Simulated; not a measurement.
Calculated with an electronic-structure code (gas phase, PBE0-D4/def2-TZVP geometries, no zero-point term in ΔE). CCSD(T)/CBS adds triple-zeta CCSD(T) − MP2 to the extrapolated MP2 energy (def2 sets, frozen cores). DFT in def2-TZVPP. HSE06 is defined as in plane-wave codes. For Ga, Ge outer-core shells are correlated without core-valence functions, which leaves a few kJ/mol of doubt a bond. Scalar relativity is left out up to krypton.

`C#C[SiH2][GaH2]` + GeH₄ → `C#C[SiH2][GeH3]` + `[GaH3]`  (formal exchange of groups at the Si–Ga bond)

```tsv
level	ΔE (kJ/mol)	difference from CCSD(T)/CBS
r2SCAN-D4	1.3	-0.4
r2SCAN0-D4	0.8	-0.9
revPBE	4.7	3.0
r2SCAN	1.6	-0.1
PBE0	2.9	1.2
HSE06	3.0	1.3
BHLYP	1.9	0.2
RPA@PBE/def2-TZVPP	2.0	0.3
HF/def2-SVP	3.5	1.8
CCSD(T)/def2-SVP	4.6	2.9
CCSD/def2-TZVPP	1.6	-0.1
CCSD(T)/def2-TZVPP	1.7	0.0
HF/def2-QZVPP	0.6	-1.1
MP2/def2-QZVPP	-0.8	-2.5
SCS-MP2/def2-QZVPP	0.0	-1.7
HF/CBS(def2)	0.6	-1.1
CCSD(T)/CBS	1.7	0
```

Largest T1 diagnostic among the species: 0.014.

Leaving LDA and LC-ωPBE aside and taking each functional with its dispersion term where it has one, the values, not all of them listed here, spread over 3.8 kJ/mol, from ωB97M-V to PBE-D4.

CCSD(T)/CBS has its own doubt, a few kJ/mol and more with outer-core shells, so smaller differences from it don't rank the levels.

Wall-clock times of runs on species here (4 to 10 atoms): PBE-D4/def2-TZVPP single point (4 runs), 0.8 to 4 s each; CCSD(T)/def2-TZVPP single point (4 runs), 2.8 s to 3.1 min each. They ran on 2 to 4 threads of Arm Neoverse N1 or Arm Neoverse V1 (where recorded). Some hosts were shared, so the times are rough. The program was a development build.
